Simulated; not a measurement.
Q: Isoelectronic series with 64 electrons, each ion in its NIST ground configuration. Calculated with a radial shooting solver on a logarithmic mesh with Libxc functionals: scalar-relativistic Kohn-Sham, SCAN, spin-unpolarised, spherical densities, finite nucleus; meta-GGA in the generalised Kohn-Sham scheme; Fermi nuclear charge, rms radius of each element as measured or else 0.836 A^(1/3) + 0.57 fm. Total energies (hartree) and orbital eigenvalues (hartree):

ion             configuration  E (hartree)         5p         5s
U28+   [Kr] 4d10 4f14 5s2 5p2  -27632.5599  -31.42586  -35.87801
Np29+  [Kr] 4d10 4f14 5s2 5p2  -28389.9239  -33.21792  -37.90941
Pu30+  [Kr] 4d10 4f14 5s2 5p2  -29159.4082  -35.05669  -39.99678
Cm32+  [Kr] 4d10 4f14 5s2 5p2  -30741.4210  -38.87440  -44.35017
Bk33+  [Kr] 4d10 4f14 5s2 5p2  -31553.2070  -40.85369  -46.61610
Cf34+  [Kr] 4d10 4f14 5s2 5p2  -32379.0848  -42.88012  -48.94247
Es35+  [Kr] 4d10 4f14 5s2 5p2  -33219.6573  -44.95383  -51.33068
Fm36+  [Kr] 4d10 4f14 5s2 5p2  -34074.7785  -47.07499  -53.78102

Estimate the row of Am31+ ([Kr] 4d10 4f14 5s2 5p2).

A: E (hartree) -29943.1832; 5p -36.94214; 5s -42.14345.

Cost: 9 timed runs behind this took 0.12 to 0.13 s of wall time each (median 0.12 s), on one thread (processor not recorded).
